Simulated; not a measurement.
Consider the substitution at a C–O bond: `C[O][Ga]([O]C)[O]C` + `OB(F)F` → `COB(F)F` + `C[O][Ga]([OH])[O]C`.

Gas-phase electronic energies from the program, PBE0-D4/def2-TZVP geometries. CCSD(T)/CBS adds triple-zeta CCSD(T) − MP2 to the extrapolated MP2 energy (def2 sets, frozen cores). This one scheme is used for every species. Functionals use def2-TZVPP. For Ga outer-core shells are correlated without core-valence functions, which leaves a few kJ/mol of doubt a bond. Scalar relativity is left out up to krypton. One conformer a species, not always the lowest.

(1) Is it downhill or uphill in electronic energy at CCSD(T)/CBS, and by how much? (Best estimate.)

(2) What do these levels give: PBE0-D4, MP2/def2-TZVPP, HF/def2-QZVPP, MP2/def2-QZVPP, MP2/CBS(def2), CCSD/CBS(def2)? (Best estimate.)

Largest T1 diagnostic among the species: 0.014.

## Answers

(1) The calculation gave: Downhill: ΔE = -0.09 eV.

(2) The program gave: PBE0-D4 -0.08, MP2/def2-TZVPP -0.08, HF/def2-QZVPP -0.10, MP2/def2-QZVPP -0.09, MP2/CBS(def2) -0.09, CCSD/CBS(def2) -0.10 eV.

Wall-clock times of runs on species here: PBE0-D4/def2-TZVP vibrational analysis (3 runs), 20 s to 2.2 min each. They ran on 2 to 4 threads of AMD EPYC 7R13 or Intel Xeon Platinum 8259CL (where recorded), plus one NVIDIA H100 GPU for one of the runs. Some shared hosts and GPUs; development build.
